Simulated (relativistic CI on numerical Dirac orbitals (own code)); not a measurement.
# Bk⁷⁴⁺: computed level list

Computed by Dirac-Coulomb-Breit CI, KLI orbitals optimised for each configuration, model QED, unscaled Slater integrals (own radial code, finite nucleus).

Configurations in the expansion (outside the closed core [Ne]): 3s2.3p6.3d5, 3s2.3p5.3d6, 3s2.3p4.3d7, 3s.3p6.3d6, 3p6.3d7, 3s.3p5.3d7, 3s2.3p6.3d4.4s, 3s2.3p6.3d4.4p, 3s2.3p4.3d6.4s, 3s2.3p6.3d4.4d, 3s2.3p5.3d5.4s, 3s2.3p4.3d6.4p, 3s2.3p6.3d4.4f, 3s2.3p5.3d5.4p, 3s.3p5.3d6.4s, 3s2.3p6.3d3.4s2, 3s.3p5.3d6.4p, 3s2.3p6.3d3.4s.4p, 3s.3p6.3d5.4s, 3s2.3p5.3d4.4s2. Levels of other configurations are missing.

The lowest level is 3s2.3p6.3d5 2D_5/2, with 28 % of that term; Hund's rules for 3s2.3p6.3d5 give 6S with J = 5/2, of which the calculation keeps J, while another term leads.

```
No.  Configuration  Term     J   E (Ry)    %  Next component (%)  Landé g  Lifetime (s)
  1    3s2.3p6.3d5    2D   5/2   0.0000   28               22 4P    1.207              
  2    3s2.3p6.3d5    6S   5/2  17.4510   28               25 4P    1.298      5.10e-09
  3    3s2.3p6.3d5    4G   7/2  18.5373   29               27 2F    1.152      1.23e-08
  4    3s2.3p6.3d5    2H  11/2  18.5457   48               27 4G    1.076              
  5    3s2.3p6.3d5    4D   3/2  18.8357   36               25 4P    1.090      5.83e-09
  6    3s2.3p6.3d5    2G   9/2  19.2745   38               23 4F    1.114      2.18e-05
  7    3s2.3p6.3d5    2D   5/2  19.7679   42               22 2F    1.109      7.37e-07
  8    3s2.3p6.3d5    2F   7/2  20.1869   39               38 2G    1.047      1.87e-07
  9    3s2.3p6.3d5    2S   1/2  20.4214   37               31 4P    1.680      4.59e-06
 10    3s2.3p6.3d5    2D   3/2  22.3342   68               14 4F    0.805      1.32e-07
 11    3s2.3p6.3d5    6S   5/2  35.8719   40               26 4G    1.329      2.84e-09
 12    3s2.3p6.3d5    4G  11/2  36.7077   52               48 2I    1.082      7.23e-09
 13    3s2.3p6.3d5    4D   7/2  36.8007   52               43 4G    1.198      4.85e-09
 14    3s2.3p6.3d5    4G   9/2  36.9616   66               34 2G    1.130      7.23e-09
 15    3s2.3p6.3d5    2I  13/2  37.1267  100                        1.055      3.87e-08
 16    3s2.3p6.3d5    4D   1/2  37.6995   80               19 2S    0.386      3.83e-09
 17    3s2.3p6.3d5    4P   3/2  37.7626   54               36 4F    1.142      3.16e-09
 18    3s2.3p6.3d5    2F   5/2  37.8150   42               34 4D    1.014      5.41e-09
 19    3s2.3p6.3d5    2H   9/2  38.2973   54               46 4F    1.083      5.20e-09
 20    3s2.3p6.3d5    2G   7/2  38.5549   61               36 2F    0.968      1.53e-08
 21    3s2.3p6.3d5    2D   3/2  38.8156   81               19 4D    0.854      1.21e-08
 22    3s2.3p6.3d5    4F   5/2  38.9074   66               27 2D    1.040      4.51e-09
 23    3s2.3p6.3d5    2G   7/2  39.5173   49               31 2F    1.013      9.93e-09
 24    3s2.3p6.3d5    4P   1/2  39.5909   51               45 2P    1.720      6.79e-09
 25    3s2.3p6.3d5    2G   9/2  40.4740   82               10 4F    1.095      1.80e-08
 26    3s2.3p6.3d5    2P   3/2  42.1788   74               23 2D    1.164      1.78e-08
 27    3s2.3p6.3d5    2D   5/2  42.6830   83                9 2F    1.162      1.24e-08
 28    3s2.3p5.3d6   4G°  11/2  51.0313   44              25 6F°    1.238      2.04e-11
 29    3s2.3p5.3d6   2D°   5/2  51.9357   32              23 4P°    1.222      1.72e-11
 30    3s2.3p5.3d6   4F°   9/2  52.0955   39              26 2G°    1.222      1.92e-11
 31    3s2.3p5.3d6   4D°   7/2  52.5403   38              26 2F°    1.254      1.84e-12
 32    3s2.3p5.3d6   2P°   1/2  53.2294   43              21 4D°    1.091      1.93e-11
 33    3s2.3p5.3d6   4D°   7/2  54.7255   30              29 2F°    1.188      5.50e-13
 34    3s2.3p6.3d5    4P   5/2  55.4466   32               24 2F    1.255      2.10e-09
 35    3s2.3p5.3d6   2P°   3/2  55.5324   37              18 4D°    1.300      8.16e-12
 36    3s2.3p6.3d5    2F   7/2  56.4188   28               25 4G    1.160      3.00e-09
 37    3s2.3p6.3d5    2H  11/2  56.4381   52               27 2I    1.063      4.04e-09
 38    3s2.3p6.3d5    4D   3/2  56.7763   33               25 2D    1.021      2.42e-09
 39    3s2.3p5.3d6   2D°   5/2  56.8700   28              22 2F°    1.179      1.65e-13
 40    3s2.3p5.3d6   2P°   3/2  56.9776   27              23 2D°    1.311      1.91e-13
 41    3s2.3p6.3d5    2G   9/2  57.2375   46               21 4F    1.106      4.21e-09
 42    3s2.3p6.3d5    2D   5/2  57.7642   53               23 2F    1.099      4.02e-09
 43    3s2.3p6.3d5    2G   7/2  58.1531   45               37 2F    1.022      4.15e-09
 44    3s2.3p6.3d5    2S   1/2  58.7659   40               35 2P    1.466      4.16e-09
 45    3s2.3p6.3d5    2D   3/2  60.5802   72               14 2P    0.832      3.67e-09
 46    3s2.3p5.3d6   6F°  11/2  69.0888   46              20 2H°    1.226      1.50e-11
 47    3s2.3p5.3d6   6F°   9/2  69.2777   38              18 4F°    1.313      9.07e-12
 48    3s2.3p5.3d6   4H°  13/2  69.4921   67              23 4I°    1.162      7.98e-12
 49    3s2.3p5.3d6   4P°   5/2  70.1350   24              17 2F°    1.255      4.08e-12
 50    3s2.3p5.3d6   2D°   3/2  70.1688   30              25 4F°    1.030      4.60e-12
 51    3s2.3p5.3d6   4F°   7/2  70.1911   33              20 6D°    1.313      1.36e-12
 52    3s2.3p5.3d6   4I°  15/2  70.2432   65              35 2K°    1.131      3.86e-11
 53    3s2.3p5.3d6   6D°   9/2  70.3802   22              21 4F°    1.196      1.27e-12
 54    3s2.3p5.3d6   2F°   7/2  70.5992   35              18 4D°    1.122      2.71e-12
 55    3s2.3p5.3d6   2I°  13/2  71.1062   46              43 4H°    1.111      1.37e-12
 56    3s2.3p5.3d6   4P°   1/2  71.1164   34              25 4D°    1.681      7.02e-12
 57    3s2.3p5.3d6   4G°  11/2  71.2571   41              26 4H°    1.134      1.15e-12
 58    3s2.3p5.3d6   2G°   9/2  71.3344   32              28 4F°    1.115      3.13e-12
 59    3s2.3p5.3d6   4D°   3/2  71.4757   25              25 2P°    1.242      1.69e-12
 60    3s2.3p5.3d6   4D°   7/2  71.7615   30              17 2F°    1.154      6.89e-12
 61    3s2.3p5.3d6   4D°   5/2  72.3009   20              17 2F°    1.151      4.93e-13
 62    3s2.3p5.3d6   4G°   9/2  72.7115   36              34 2G°    1.133      2.62e-12
 63    3s2.3p5.3d6   4D°   5/2  72.8320   41              13 2F°    1.230      6.56e-13
 64    3s2.3p5.3d6   2P°   3/2  72.8715   32              27 4D°    1.133      1.05e-12
 65    3s2.3p5.3d6   2H°  11/2  73.4414   58              24 4G°    1.110      1.87e-11
 66    3s2.3p5.3d6   2F°   7/2  73.5114   40              23 2G°    1.090      6.44e-13
 67    3s2.3p5.3d6   2F°   5/2  73.6921   26              20 2D°    1.172      4.25e-13
 68    3s2.3p5.3d6   4D°   7/2  73.7656   24              23 2F°    1.118      4.92e-13
 69    3s2.3p5.3d6   2D°   3/2  73.9345   41              16 4P°    1.172      6.40e-13
 70    3s2.3p5.3d6   4D°   5/2  74.1616   30              21 4P°    1.207      1.00e-12
```

Energies count from the lowest computed level; ° marks odd parity; lifetimes are radiative, by E1, M1, E2, M2 decay to levels of this space only; some are left blank where a channel outside the calculation adds to the decay or the decay crosses a small, uncertain gap.

The mean weight of the leading LS term, summed over parents, in these 70 levels is 45 %, and that of the leading jj configuration (from the same eigenvectors) 99 %, so jj coupling describes them better and the LS labels are nominal.

At this charge energies of transitions that change n are usually good to better than 1 %, and those within a shell (Δn = 0) to a few per cent.

LS names give the leading component of a level, which can be under half, so a name can repeat, a term be missing and a line seem to break the LS rules.

Cost: the calculation behind this took 26 s of wall time on one thread (processor not recorded).
